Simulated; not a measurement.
Two members of one family (Series AlMe2X), computed with an electronic-structure code in the gas phase. The two geometries come from different levels. Binding counts from free atoms in the multiplicity of their measured ground term, without zero-point energy. The structures are stationary points that may keep the symmetry of their start.

First: AlMe2H (singlet, charge 0, r2SCAN-D4/def2-TZVP geometry).

```xyz
10

Al    0.6592    0.3822    0.0104
C     0.2935   -0.9111   -1.4080
H    -0.5734   -0.6010   -2.0031
H     0.0320   -1.8913   -0.9934
H     1.1284   -1.0556   -2.0977
C    -0.6790    0.6917    1.4002
H    -0.8270   -0.2138    2.0011
H    -1.6574    0.9234    0.9667
H    -0.4189    1.4995    2.0880
H     2.0426    1.1760    0.0358
```

| level | HOMO (eV) | LUMO (eV) | gap (eV) | binding per atom (eV) |
| --- | --- | --- | --- | --- |
| LDA (SPW92)/def2-TZVP | -6.63 | -1.86 | 4.77 | 3.96 |
| PBE-D4/def2-TZVP | -6.50 | -1.63 | 4.87 | 3.58 |
| B97M-V/def2-TZVP | -6.86 | -1.49 | 5.37 | 3.59 |
| PBE0-D4/def2-SVP | -7.76 | -0.80 | 6.95 | 3.57 |
| PBE0-D4/def2-TZVP | -7.78 | -0.86 | 6.92 | 3.56 |

Second: AlMe2Br (singlet, charge 0, PBE0-D4/def2-SVP geometry).

```xyz
10

Al    0.445   -0.038   -0.428
C    -0.375   -1.697    0.178
H    -1.443   -1.723   -0.100
H    -0.338   -1.777    1.278
H     0.105   -2.591   -0.248
C    -0.039    1.733    0.219
H     0.227    1.839    1.285
H    -1.129    1.894    0.152
H     0.463    2.541   -0.335
Br    2.086   -0.181   -2.000
```

Question: What does the change do? Estimate second minus first.

Answer: 
| level | Δ HOMO (eV) | Δ LUMO (eV) | Δ gap (eV) | Δ binding per atom (eV) |
| --- | --- | --- | --- | --- |
| LDA (SPW92)/def2-TZVP | -0.04 | 0.06 | 0.10 | 0.13 |
| PBE-D4/def2-TZVP | -0.03 | 0.08 | 0.11 | 0.11 |
| B97M-V/def2-TZVP | -0.03 | 0.16 | 0.19 | 0.09 |
| PBE0-D4/def2-SVP | 0.06 | 0.07 | 0.01 | 0.11 |
| PBE0-D4/def2-TZVP | 0.00 | 0.07 | 0.08 | 0.11 |

Run times: 18 timed runs behind this (inputs of 10 atoms) took 0.45 to 8.5 s of wall time each (median 2.7 s), on 4 threads of Arm Neoverse V2 or Intel Xeon Platinum 8488C. Of these: PBE0-D4/def2-SVP single point (2 runs), 0.45 to 1.2 s each; PBE-D4/def2-TZVP single point (4 runs), 0.7 to 2.7 s each; PBE0-D4/def2-TZVP single point (6 runs), 1.1 to 5.5 s each; B97M-V/def2-TZVP single point (2 runs), 3 to 4.5 s each; r2SCAN-D4/def2-TZVP relaxation, 5 s; PBE0-D4/def2-SVP relaxation, 8.5 s. Each time covers all that its run computed. The hosts were shared, so the times are rough. The program was a development build.
